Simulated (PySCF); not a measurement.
Isomers of C3H8Si. All species are isolated molecules in the gas phase. One relaxed conformer stands for each flexible species; it need not be the lowest. Strings in code marks are SMILES.

These are PBE0-D3(BJ)/def2-TZVP run with PySCF values and carry that method's errors. All candidates: neutral, multiplicity 1. Excitations are Tamm–Dancoff values on a coarser integration grid. The basis has no diffuse functions, so Rydberg states are missing or too high.

dipole moment: 1.40 D
HOMO: -7.54 eV
T1 excitation (TDA): 4.22 eV

### Question
Which member has these values?
(A) `C/C=[SiH]\C`
(B) `C[SiH]1CC1`
(C) `C/C=C/[SiH3]`
(D) `C/C=[SiH]/C`

### Answer
C, `C/C=C/[SiH3]`. The others give `C[SiH]1CC1`: 0.84 D, -6.65 eV, 5.27 eV; `C/C=[SiH]\C`: 1.29 D, -5.81 eV, 2.64 eV; `C/C=[SiH]/C`: 1.22 D, -5.80 eV, 2.62 eV
